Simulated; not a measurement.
Born–Oppenheimer molecular dynamics of Cl3GeHO (6 atoms, charge 0, multiplicity 1). It starts from a relaxed structure.

Theory: RKS PBE/def2-SVP.

```
ensemble        : NVT, Nosé–Hoover chain
time step       : 0.5 fs
steps asked     : 100
set temperature : 200 K
thermostat      : time constant 20 fs, chain length 1
seed            : 820975
```

Frames 2.5 fs apart, positions in Å.

Velocities at 0 fs (Å/ps):

```
Ge 0.91 0.33 -0.66
O -0.53 0.71 3.81
H -6.97 -6.61 -23.34
Cl -3.10 0.78 -0.11
Cl 1.80 1.80 0.54
Cl -0.14 -3.38 -0.13
```

```xyz
6
Properties=species:S:1:pos:R:3 time_fs=0 energy_less_start_eV=0.000 T=200
Ge -0.019 -0.032 -0.019
O 0.039 -0.088 1.751
H -0.864 -0.132 2.126
Cl 2.023 0.009 -0.661
Cl -1.060 1.725 -0.715
Cl -1.027 -1.763 -0.823
6
Properties=species:S:1:pos:R:3 time_fs=2.5 energy_less_start_eV=0.008 T=184
Ge -0.017 -0.032 -0.021
O 0.037 -0.087 1.761
H -0.884 -0.148 2.071
Cl 2.015 0.011 -0.661
Cl -1.055 1.730 -0.714
Cl -1.027 -1.772 -0.823
6
Properties=species:S:1:pos:R:3 time_fs=5 energy_less_start_eV=0.027 T=148
Ge -0.014 -0.031 -0.022
O 0.036 -0.085 1.768
H -0.911 -0.166 2.029
Cl 2.008 0.013 -0.661
Cl -1.051 1.734 -0.713
Cl -1.028 -1.780 -0.824
6
Properties=species:S:1:pos:R:3 time_fs=7.5 energy_less_start_eV=0.047 T=112
Ge -0.012 -0.030 -0.024
O 0.033 -0.083 1.775
H -0.922 -0.182 2.001
Cl 2.001 0.015 -0.662
Cl -1.046 1.738 -0.711
Cl -1.028 -1.788 -0.824
6
Properties=species:S:1:pos:R:3 time_fs=10 energy_less_start_eV=0.058 T=93
Ge -0.011 -0.030 -0.025
O 0.028 -0.082 1.778
H -0.916 -0.198 1.994
Cl 1.995 0.017 -0.663
Cl -1.042 1.743 -0.710
Cl -1.027 -1.795 -0.823
6
Properties=species:S:1:pos:R:3 time_fs=12.5 energy_less_start_eV=0.056 T=101
Ge -0.009 -0.029 -0.025
O 0.022 -0.080 1.778
H -0.917 -0.216 2.014
Cl 1.990 0.019 -0.664
Cl -1.037 1.747 -0.708
Cl -1.027 -1.802 -0.823
6
Properties=species:S:1:pos:R:3 time_fs=15 energy_less_start_eV=0.051 T=117
Ge -0.008 -0.029 -0.026
O 0.015 -0.079 1.775
H -0.920 -0.234 2.055
Cl 1.986 0.021 -0.666
Cl -1.033 1.751 -0.707
Cl -1.026 -1.808 -0.822
6
Properties=species:S:1:pos:R:3 time_fs=17.5 energy_less_start_eV=0.046 T=135
Ge -0.008 -0.030 -0.025
O 0.007 -0.078 1.770
H -0.900 -0.250 2.102
Cl 1.983 0.023 -0.668
Cl -1.028 1.755 -0.705
Cl -1.025 -1.814 -0.821
6
Properties=species:S:1:pos:R:3 time_fs=20 energy_less_start_eV=0.050 T=137
Ge -0.009 -0.030 -0.025
O -0.003 -0.077 1.762
H -0.874 -0.265 2.148
Cl 1.981 0.025 -0.671
Cl -1.023 1.759 -0.704
Cl -1.023 -1.819 -0.819
6
Properties=species:S:1:pos:R:3 time_fs=22.5 energy_less_start_eV=0.059 T=133
Ge -0.011 -0.031 -0.023
O -0.011 -0.076 1.753
H -0.860 -0.284 2.192
Cl 1.981 0.028 -0.674
Cl -1.018 1.762 -0.702
Cl -1.021 -1.823 -0.817
6
Properties=species:S:1:pos:R:3 time_fs=25 energy_less_start_eV=0.068 T=128
Ge -0.014 -0.032 -0.022
O -0.018 -0.075 1.743
H -0.847 -0.303 2.218
Cl 1.982 0.030 -0.677
Cl -1.012 1.766 -0.701
Cl -1.018 -1.827 -0.815
6
Properties=species:S:1:pos:R:3 time_fs=27.5 energy_less_start_eV=0.070 T=139
Ge -0.018 -0.034 -0.020
O -0.025 -0.074 1.733
H -0.827 -0.320 2.218
Cl 1.985 0.032 -0.681
Cl -1.006 1.770 -0.699
Cl -1.015 -1.829 -0.812
```

Of the whole run (50 fs, mean temperature of the second half 221 K): The conserved energy stayed within 0.032 meV per atom of its start (net change 0.018 meV per atom), so the integration is sound. The mean temperature of the second half is 10 % above the set value. A run of 0.05 ps of so small a system gives no equilibrium averages.

Run time: 3 min on 2 threads of Arm Neoverse V1 (shared host), peak memory 0.15 GiB.
